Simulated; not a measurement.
Reactions of `CS[SiH2]BO`.

Program: an electronic-structure code. Geometries: PBE0-D4/def2-TZVP. ΔE: electronic, gas phase. CCSD(T)/CBS adds triple-zeta CCSD(T) − MP2 to the extrapolated MP2 energy (def2 sets, frozen cores). This one scheme is used for every species. DFT in def2-TZVPP. def2 core potentials past Kr. For Ge, I, Se, Te outer-core shells are correlated without core-valence functions, which leaves a few kJ/mol of doubt a bond. Scalar relativity is left out up to krypton. Each species was taken in one conformer, which may not be the lowest. Close contacts that the SMILES don't draw, and that count in the energies: S···B 2.14 Å in `BCSBO`.

```csv
reaction,HF/CBS(def2) (kJ/mol),r2SCAN-D4 (kJ/mol),PBE0-D4 (kJ/mol),B2PLYP (kJ/mol)
`CS[SiH2]BO` + `[SiH3]S` → `OBS[SiH3]` + `CS[SiH3]`,-95,-98,-93,-97
`CS[SiH2]BO` + H₂Se → `CS[SiH2][SeH]` + `BO`,-96,-89,-88,-92
`CS[SiH2]BO` + `BCS` → `BCSBO` + `CS[SiH3]`,-99,-141,-135,-129
`CS[SiH2]BO` + `[SH][GeH3]` → `CS[SiH2]S` + `O[BH][GeH3]`,-28,-37,-35,-36
`CS[SiH2]BO` + H₂Te → `OB[TeH]` + `CS[SiH3]`,-79,-76,-71,-77
`CS[SiH2]BO` + `BOC` → `BO[SiH2]SC` + `CBO`,-233,-215,-205,-219
`CS[SiH2]BO` + HI → `CS[SiH2]I` + `BO`,-127,-114,-113,-117
`CS[SiH2]BO` + `CF` → `OBCF` + `CS[SiH3]`,-37,-23,-19,-27
`CS[SiH2]BO` + `OCF` → `OBOCF` + `CS[SiH3]`,-181,-156,-148,-163
`CS[SiH2]BO` + `CCC` → `CC(C)BO` + `CS[SiH3]`,-25,-17,-14,-20
```

Question: Give the CCSD(T)/CBS values in the same order. (An estimate is asked.)

Answer: Computed: -94, -94, -131, -39, -76, -219, -121, -22, -155, -20 kJ/mol.

Largest T1 diagnostic: 0.014, for `BO`.

Wall-clock times of runs on species here (2 to 14 atoms): PBE0-D4/def2-TZVPP single point (25 runs), 0.25 to 6.5 s each; r2SCAN-D4/def2-TZVPP single point (25 runs), 0.6 to 12 s each; CCSD(T)/def2-TZVPP single point (25 runs), 0.75 s to 5.4 min each; PBE0-D4/def2-TZVP vibrational analysis (21 runs), 1.5 s to 3.2 min each. They ran on 2 to 4 threads of various AMD EPYC, Arm Neoverse and Intel Xeon processors (where recorded). Some hosts were shared, so the times are rough. The program was a development build.
